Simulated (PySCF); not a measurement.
Input for PySCF:
```python
from pyscf import gto, scf, dft

mol = gto.M(
    atom='''
N     0.00000000    0.00000000   -1.96274320
C    -0.00000000   -0.00000000   -0.04267674
O     0.00000000    0.00000000    1.11938605
''',
    basis='cc-pvtz',
    spin=1,
    verbose=4,
)

mf = dft.UKS(mol)
mf.xc = 'm062x'
mf.kernel()
```

### Question
What does this run give for the <S^2>, number of basis functions, HOMO energy, nuclear repulsion energy?

### Answer

```
Item                            Value
-------------------------  ----------
<S^2>                           0.762
number of basis functions          90
HOMO energy                  -8.24 eV
nuclear repulsion energy   43.0482 Eh
```

These values belong to the state on which the SCF converged, which isn't shown to be the lowest.
